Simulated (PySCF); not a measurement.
An unknown is described by computed data only.

Elements present: Br, C, F and H. Monoisotopic mass: 205.9543 u.

- 1H NMR: chemical shifts (computed TMS as zero) by class: 7.78 (1 H), 7.54 (1 H), 7.35 (1 H), 7.34 (1 H), 6.87 (1 H) ppm [GIAO B3LYP/pcSseg-1]
- Valence photoelectron: vertical ionisation energy: 9.34 eV [ΔSCF CAM-B3LYP/def2-SVPD]
- 13C NMR: chemical shifts (computed TMS as zero) by class: 144.7 (1 C), 142.8 (1 C), 140.0 (1 C), 136.9 (1 C), 133.2 (1 C), 132.8 (1 C), 117.0 (1 C) ppm [GIAO B3LYP/pcSseg-1]
- UV, strongest line: among the 10 lowest singlet transitions: S5 at 6.72 eV (184 nm, f = 0.364) [TDDFT CAM-B3LYP/def2-SVPD]
- Triplet: lowest triplet excitation (Tamm–Dancoff): 3.95 eV [TDA CAM-B3LYP/def2-SVPD]
- Rotational structure: rotational constants A, B, C: 1.116, 0.864, 0.514 GHz [PBE0-D3(BJ)/def2-SVP]
- UV, first state: lowest singlet excitation: 5.25 eV (236 nm, f = 0.009) [TDDFT CAM-B3LYP/def2-SVPD]
- Dipole: 2.77 D [CAM-B3LYP/def2-SVPD]
- NMR, other nuclei: isotropic shieldings of nuclei other than C and H, by class: 310 (2 F), 2027 (1 Br) ppm [GIAO B3LYP/pcSseg-1]
- Polarisability: 102.0 au [CAM-B3LYP/def2-SVPD]

The electronic properties come from PySCF, for the isolated species, density fitting. Levels stand in brackets. Geometry: PBE0-D3(BJ)/def2-SVP, one conformer, isolated molecule. The calculation is non-relativistic and has no spin–orbit coupling, an omission that weighs most on bromine. Each NMR value is the plain mean over a class of atoms that symmetry, rotation or inversion makes alike.

**Question.** Which formula fits the mass and the elements?

**Answer.** C7H5BrF2 (calculated 205.9543). No other formula that holds each of these elements comes within 0.0003 u with a fitting electron parity and a possible valence count.

**Question.** Give a SMILES that accounts for the data.

**Answer.** Numbering: `[F:1][CH:2]([F:3])[c:4]1[cH:5][cH:6][cH:7][cH:8][c:9]1[Br:10]`. Its formula, C7H5BrF2, gives 4 degrees of unsaturation: 1 ring and 3 π bonds in the structure found (Kekulé form). 7 carbons fall into 7 classes; from least to most shielded: aromatic C–Br carbon [C9] (144.7 ppm), substituted aromatic carbon [C4] (142.8 ppm), aromatic CH carbon [C8] (140.0 ppm), aromatic CH carbon [C7] (136.9 ppm), aromatic CH carbon [C5] (133.2 ppm), aromatic CH carbon [C6] (132.8 ppm), CHF2 carbon [C2] (117.0 ppm). Hydrogen classes from least to most shielded: 1 H on an aromatic CH carbon, C5 (7.78 ppm), 1 H on an aromatic CH carbon, C8 (7.54 ppm), 1 H on an aromatic CH carbon, C6 (7.35 ppm), 1 H on an aromatic CH carbon, C7 (7.34 ppm), 1 H on a CHF2 carbon, C2 (6.87 ppm). The other shieldings belong to: 310 ppm, fluorine of a CF2 group [F1/F3]; 2027 ppm, aryl bromine [Br10]. The first electron is taken from the HOMO, whose largest Löwdin shares are 0.33 on the aryl bromine, 0.18 on the aromatic C–Br carbon, 0.17 on an aromatic CH carbon and 0.09 on an aromatic CH carbon. The optimised geometry has point group C1 and is an asymmetric top. Structure: `FC(F)C1=CC=CC=C1Br`. The assignments are read from this structure; whether some other isomer fits the data as well wasn't checked. NMR values of atoms bound to Br lack the spin–orbit term that these neighbours bring.

The values belong to the conformer `[F:1][CH:2]([F:3])[c:4]1[cH:5][cH:6][cH:7][cH:8][c:9]1[Br:10]`: F1–C2–C4–C5 -16°.

Wall-clock times with 15 atoms in the input: B3LYP/pcSseg-1 NMR shielding, 70 s; PBE0-D3(BJ)/def2-SVP geometry optimisation, 8.7 min; TDDFT CAM-B3LYP/def2-SVPD, 11 min. They ran on one thread (processor not recorded). This isn't a like-for-like benchmark.
